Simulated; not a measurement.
Program: an electronic-structure code.

Input file:

```yaml
crystal:
  lattice:
    - [7.398, 0.0, 0.0]
    - [-3.699, 6.406856, 0.0]
    - [0.0, 0.0, 13.0]
  atoms:
    - { symbol: C, position: [-0.00623538, -0.00109561, 0.06810302] }
    - { symbol: C, position: [0.21700701, 0.11047965, 0.06805546] }
    - { symbol: C, position: [-0.00512775, 0.33268138, 0.06807333] }
    - { symbol: C, position: [0.21580201, 0.44309034, 0.06808134] }
    - { symbol: C, position: [-0.00577785, 0.66479836, 0.06802623] }
    - { symbol: C, position: [0.21651196, 0.77601054, 0.06801305] }
    - { symbol: C, position: [0.32830826, -0.00060934, 0.06797315] }
    - { symbol: C, position: [0.54917266, 0.10983047, 0.06792007] }
    - { symbol: C, position: [0.32758314, 0.33152721, 0.06804859] }
    - { symbol: C, position: [0.54983314, 0.44259678, 0.06798991] }
    - { symbol: C, position: [0.32705545, 0.6655279, 0.06804935] }
    - { symbol: C, position: [0.55035204, 0.77717769, 0.06804958] }
    - { symbol: C, position: [0.66083916, -0.00178888, 0.06800968] }
    - { symbol: C, position: [0.88314381, 0.10931528, 0.06808099] }
    - { symbol: C, position: [0.66038434, 0.33216669, 0.06793198] }
    - { symbol: C, position: [0.88361556, 0.44377272, 0.06800261] }
    - { symbol: C, position: [0.66150873, 0.66595995, 0.06807839] }
    - { symbol: C, position: [0.88248273, 0.7764338, 0.06811121] }
    - { symbol: Cl, position: [0.68070301, 0.23223466, 0.35791034] }
    - { symbol: Cl, position: [0.76009468, 0.53331922, 0.34133832] }
basis:
  ecutwfc: 420.0
kpoints:
  mp_grid: { grid: [2, 2, 1] }
hamiltonian:
  xc: pbesol
  pseudopotentials: { kind: paw, paw: { folder: soft_1 } }
scf:
  occupations: { method: fermi_dirac, width: 0.05 }
  lower_state_search: "off"
  max_iter: 57
neb:
  images: 4
  f_tol: 0.05
  max_iterations: 8
  order_check: false
  climbing: false
  final_atoms:
    - { symbol: C, position: [-0.00515794, -0.00070672, 0.06807839] }
    - { symbol: C, position: [0.21581606, 0.10976713, 0.06811121] }
    - { symbol: C, position: [-0.00582751, 0.33154445, 0.06800968] }
    - { symbol: C, position: [0.21647714, 0.44264861, 0.06808099] }
    - { symbol: C, position: [-0.00628233, 0.66550002, 0.06793198] }
    - { symbol: C, position: [0.21694889, 0.77710605, 0.06800261] }
    - { symbol: C, position: [0.32755548, -0.00186831, 0.06802623] }
    - { symbol: C, position: [0.54984529, 0.10934387, 0.06801305] }
    - { symbol: C, position: [0.32709795, 0.33223772, 0.06810302] }
    - { symbol: C, position: [0.55034034, 0.44381298, 0.06805546] }
    - { symbol: C, position: [0.32820558, 0.66601471, 0.06807333] }
    - { symbol: C, position: [0.54913534, 0.77642367, 0.06808134] }
    - { symbol: C, position: [0.66038878, -0.00113877, 0.06804935] }
    - { symbol: C, position: [0.88368537, 0.11051102, 0.06804958] }
    - { symbol: C, position: [0.66164159, 0.33272399, 0.06797315] }
    - { symbol: C, position: [0.88250599, 0.4431638, 0.06792007] }
    - { symbol: C, position: [0.66091647, 0.66486054, 0.06804859] }
    - { symbol: C, position: [0.88316647, 0.77593011, 0.06798991] }
    - { symbol: Cl, position: [1.01403634, 0.56556799, 0.35791034] }
    - { symbol: Cl, position: [1.09342801, 0.86665255, 0.34133832] }
  optimiser: bfgs
```

Command:

```bash
$ dft run input.yaml --threads 1 --pin off --max-ram 3072MiB --backend cpu --events-out ev --progress --plain --runs-dir out
```

Task: What does the program answer?

Result: The input was rejected before any iteration.

```
Error: YAML parse error: error: line 65 column 14: unknown variant `bfgs`, expected one of quadratic_models, fire, lbfgs
  --> <input>:65:14
   |
63 |     - { symbol: Cl, position: [1.01403634, 0.56556799, 0.35791034] }
64 |     - { symbol: Cl, position: [1.09342801, 0.86665255, 0.34133832] }
65 |   optimiser: bfgs
   |              ^ unknown variant `bfgs`, expected one of quadratic_models, fire, lbfgs
66 | checkpoint: { write: ck, compress: false, write_wavefunctions: false, write_ev…
```

Cost: the PBEsol path search behind this (20 atoms in its input) lasted 0.02 s of wall time on one thread of Arm Neoverse V2. The host was shared, and the program was a development build.
